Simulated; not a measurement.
Reactions of C2H9AlBN, SMILES `CB[NH][AlH][CH3]`.

Calculated with an electronic-structure code (gas phase, PBE0-D4/def2-TZVP geometries, no zero-point term in ΔE). CCSD(T)/CBS is the MP2 limit (def2-TZVPP, def2-QZVPP) plus CCSD(T) − MP2 in def2-TZVPP, frozen cores. This one scheme is used for every species. DFT in def2-TZVPP. For Se outer-core shells are correlated without core-valence functions, which leaves a few kJ/mol of doubt a bond. Scalar relativity is left out up to krypton. Each species was taken in one conformer, which may not be the lowest.

| reaction | B2PLYP (eV) | PBE0-D4 (eV) |
| --- | --- | --- |
| `CB[NH][AlH][CH3]` + `C#COC[SiH3]` → `C#CO[CH2][AlH][CH3]` + `CBN[SiH3]` | 0.14 | 0.02 |
| `CB[NH][AlH][CH3]` + `FCC=[Se]` → `[CH3][AlH][CH2]F` + `CBNC=[Se]` | 0.79 | 0.71 |
| `CB[NH][AlH][CH3]` + `BCC[SiH2]Cl` → `BCCBC` + `[CH3][AlH][NH][SiH2]Cl` | 0.53 | 0.55 |
| `CB[NH][AlH][CH3]` + `[SiH3]N[SiH3]` → `[CH3][AlH][N]([SiH3])[SiH3]` + `CBN` | -0.27 | -0.33 |
| `CB[NH][AlH][CH3]` + `F[SiH](F)O[SiH3]` → `[CH3][AlH][O][SiH](F)F` + `CBN[SiH3]` | -0.27 | -0.28 |

Give the CCSD(T)/CBS values in the same order. (An estimate is asked.)

The calculation gave: 0.06, 0.87, 0.51, -0.31, -0.27 eV.

Largest T1 diagnostic: 0.017, for `CBNC=[Se]`.

Wall-clock times of runs on species here: CCSD(T)/def2-TZVPP single point (15 runs), 6.5 s to 17 min each. They ran on 2 to 4 threads of various AMD EPYC, Arm Neoverse and Intel Xeon processors (where recorded), plus one NVIDIA H100 GPU for 2 of the runs. Some shared hosts and GPUs; development build.
